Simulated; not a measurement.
Input (BHLYP/def2-TZVPD):

Input:
```yaml
crystal:
  periodic: [false, false, false]
  atoms:
    - {symbol: C, position_ang: [-0.99068060, 0.19143410, -0.16200049]}
    - {symbol: S, position_ang: [0.56573450, -0.10931967, 0.09251142]}
    - {symbol: H, position_ang: [-1.32804142, 1.00501434, -0.80207335]}
    - {symbol: H, position_ang: [-1.77962703, -0.40450423, 0.29389360]}
basis:
  gaussian:
    orbitals: def2-TZVPD
hamiltonian:
  xc: {name: BHLYP}
total_charge: -1
magnetization: {spin_polarized: true, initial_magnetization: 1}
```

End of the output:

```
integrals: 0.02 GiB planned
676 factors; their error is unknown
mean field: 0.32 GiB planned
mean field evaluation 1: about -11903.6554 eV, gradient 9.7e0 eV
mean field evaluation 2: about -11903.8861 eV, gradient 7.8e0 eV
mean field evaluation 4: about -11904.1645 eV, gradient 6.3e-1 eV
mean field evaluation 8: about -11904.1694 eV, gradient 3.3e-2 eV
mean field evaluation 16: about -11904.2329 eV, gradient 8.9e-5 eV
mean field -11904.23290260 eV, -437.4724901915 hartree, gradient 8.9e-5 eV, S^2 0.760667; 0 other end points of the search recorded, 0 dependent functions left out
reference -11904.23304561 eV, -437.4724954471 hartree; 13, 12 occupied and 88, 89 virtual orbitals, 676 factors
Total energy: -11904.23304561 eV, -437.4724954471 hartree
```

This state (charge -1, doublet) is run at the relaxed geometry of the species with charge 0 and multiplicity 1.
